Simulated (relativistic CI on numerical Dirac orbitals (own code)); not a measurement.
Input to a radial Dirac CI calculation:

```
atom Pa  Z=91  charge=89  electrons=2
nucleus A=231  rms_radius_fm=5.6995
hamiltonian dirac-coulomb  breit=on  qed=on  c_scale=1
orbitals kli  potential=per-configuration
slater_scale 1
correlation none
mixing on
configurations
  1s2
  1s 2p
  1p 2p
  1s 1p
end
```

Task: How did the run end?

Result: The self-consistent field of one configuration failed: SCF of 1p 2p ended with code -1.
